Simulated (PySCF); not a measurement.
Cartesian coordinates in Å; atom numbers follow the order of the lines, from 1:
```xyz
19

N     3.5471    1.2021   -1.0817
C     2.8023    0.7973   -0.2953
C     1.8555    0.2923    0.7084
O     0.5882    0.1372    0.1677
Si   -0.8590    0.6193    0.8782
C    -2.1390    0.7284   -0.4885
C    -3.4855    0.1676    0.0102
Si   -3.1369   -1.1740    1.2998
N    -1.5972   -0.5783    1.8854
H     1.8758    1.0016    1.5600
H     2.2488   -0.6707    1.0834
H    -0.4969    1.8537    1.6435
H    -2.2348    1.7455   -0.9008
H    -1.7324    0.1058   -1.3046
H    -4.1152   -0.1925   -0.8188
H    -4.0627    0.9583    0.5186
H    -4.1610   -1.2264    2.3894
H    -3.0515   -2.5473    0.7058
H    -1.1712   -0.9308    2.7353
```

Geometry: PBE0-D3(BJ)/def2-SVP; GIAO shifts from PySCF, gas phase, non-relativistic, averaged over equivalent atoms.

At wB97X-D/pcSseg-1 (217 basis functions, 43 s wall time on 1 thread of an Arm Neoverse V2, shared host):
```json
{"atoms": "N1", "δ (ppm)": "307.7"}
{"atoms": "N9", "δ (ppm)": "36.1"}
{"atoms": "C2", "δ (ppm)": "123.3"}
{"atoms": "C3", "δ (ppm)": "51.9"}
{"atoms": "C6", "δ (ppm)": "6.5"}
{"atoms": "C7", "δ (ppm)": "4.1"}
{"atoms": "O4", "δ (ppm)": "50.8"}
{"atoms": "Si5", "δ (ppm)": "9.0"}
{"atoms": "Si8", "δ (ppm)": "-20.0"}
{"atoms": "H12", "δ (ppm)": "4.94"}
{"atoms": "H18", "δ (ppm)": "4.78"}
{"atoms": "H17", "δ (ppm)": "4.73"}
{"atoms": "H11", "δ (ppm)": "4.36"}
{"atoms": "H10", "δ (ppm)": "4.10"}
{"atoms": "H13", "δ (ppm)": "1.12"}
{"atoms": "H15", "δ (ppm)": "0.98"}
{"atoms": "H14", "δ (ppm)": "0.85"}
{"atoms": "H16", "δ (ppm)": "0.75"}
{"atoms": "H19", "δ (ppm)": "0.70"}
```

Chemical shifts δ = σref − σ; NH3 for 15N (σref 263.98); TMS for 13C (σref 184.54), 29Si (σref 352.93), 1H (σref 31.38); 17O (σref 333.19) vs H2O, all at this level.

Task: Predict the values at PBE0/pcSseg-1 on the same geometry.

Result: 
| atoms | δ at PBE0/pcSseg-1 | change |
| --- | --- | --- |
| N1 | 310.0 | +2.3 |
| N9 | 40.1 | +4.0 |
| C2 | 122.4 | -0.9 |
| C3 | 52.0 | +0.1 |
| C6 | 7.2 | +0.7 |
| C7 | 4.8 | +0.7 |
| O4 | 55.7 | +4.9 |
| Si5 | 8.7 | -0.3 |
| Si8 | -20.4 | -0.4 |
| H12 | 5.05 | +0.11 |
| H18 | 4.88 | +0.10 |
| H17 | 4.82 | +0.09 |
| H11 | 4.43 | +0.07 |
| H10 | 4.15 | +0.05 |
| H13 | 1.20 | +0.08 |
| H15 | 1.06 | +0.08 |
| H14 | 0.89 | +0.04 |
| H16 | 0.84 | +0.09 |
| H19 | 0.75 | +0.05 |

Referencing at the same level of theory: 15N (σref 265.67) against NH3; 13C (σref 184.41), 29Si (σref 351.99), 1H (σref 31.27) vs TMS; H2O for 17O (σref 334.56).

The largest change is at O4 (oxygen bonded to C, Si). Cost: 217 basis functions, 36 s wall time on 1 thread of an Arm Neoverse V2, shared host. The order of the carbon signals is the same at both levels.

Experimental scales use liquid or dissolved standards, which lie at an offset from isolated NH3 (liquid NH3: subtract about 20 ppm) and H2O (liquid H2O: subtract about 36 ppm). Unscaled 15N shifts of sp2 nitrogen come out 20 to 40 ppm too high even then.
